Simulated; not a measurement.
Reactions of C2H6ClFSi (`C[SiH](F)CCl`).

Computed with an electronic-structure code on PBE0-D4/def2-TZVP structures; ΔE is electronic, products minus reactants. CCSD(T)/CBS adds triple-zeta CCSD(T) − MP2 to the extrapolated MP2 energy (def2 sets, frozen cores). This one scheme is used for every species. DFT in def2-TZVPP. Elements past krypton have def2 core potentials. For Br, Nb outer-core shells are correlated without core-valence functions, which leaves a few kJ/mol of doubt a bond. Scalar relativity is left out up to krypton. Each species was taken in one conformer, which may not be the lowest. Close contacts that the SMILES don't draw, and that count in the energies: Cl···B 2.25 Å in `B[SiH2][SiH](C)Cl`.

| reaction | CCSD(T)/CBS(def2) (eV) |
| --- | --- |
| `C[SiH](F)CCl` + `[O]=[Nb]([OH])([OH])[OH]` → `O[SiH](F)CCl` + `[CH3][Nb](=[O])([OH])[OH]` | 0.33 |
| `C[SiH](F)CCl` + `B[SiH2]N=C` → `C=N[SiH](F)CCl` + `B[SiH2]C` | ? |
| `C[SiH](F)CCl` + `BB[O][AlH2]` → `BBO[SiH](C)F` + `[AlH2][CH2]Cl` | ? |
| `C[SiH](F)CCl` + CH₃OH → `CO[SiH](C)F` + `CCl` | -1.23 |
| `C[SiH](F)CCl` + H–F → `C[SiH](F)CF` + HCl | 0.51 |
| `C[SiH](F)CCl` + `C=CCCS` → `C[SiH](F)CS` + `C=CCCCl` | -0.11 |
| `C[SiH](F)CCl` + `ClB1CS1` → `C[SiH](Cl)CCl` + `FB1CS1` | 0.01 |
| `C[SiH](F)CCl` + HBr → `ClCBr` + `C[SiH2]F` | ? |
| `C[SiH](F)CCl` + `B[SiH2][SiH](C)Cl` → `B[SiH2][SiH](C)F` + `C[SiH](Cl)CCl` | -0.02 |
| `C[SiH](F)CCl` + NH₃ → `C[SiH](F)CN` + HCl | 0.24 |

(1) Fill in the missing values. (An estimate is asked.)

Largest T1 diagnostic: 0.022, for `[O]=[Nb]([OH])([OH])[OH]`.

Results:

(1) Computed: `C[SiH](F)CCl` + `B[SiH2]N=C` → `C=N[SiH](F)CCl` + `B[SiH2]C`: -0.05 eV; `C[SiH](F)CCl` + `BB[O][AlH2]` → `BBO[SiH](C)F` + `[AlH2][CH2]Cl`: +0.40 eV; `C[SiH](F)CCl` + HBr → `ClCBr` + `C[SiH2]F`: +0.70 eV.

Wall-clock times of runs on species here (2 to 13 atoms): PBE0-D4/def2-TZVPP single point (29 runs), 0.15 to 5.5 s each on 2 to 4 threads; CCSD(T)/def2-TZVPP single point (29 runs), 0.25 s to 18 min each on 2 to 4 threads, plus one NVIDIA H100 GPU for one of the runs. They ran on various AMD EPYC, Arm Neoverse and Intel Xeon processors (where recorded). Some hosts and some GPUs were shared, so the times are rough. The program was a development build.
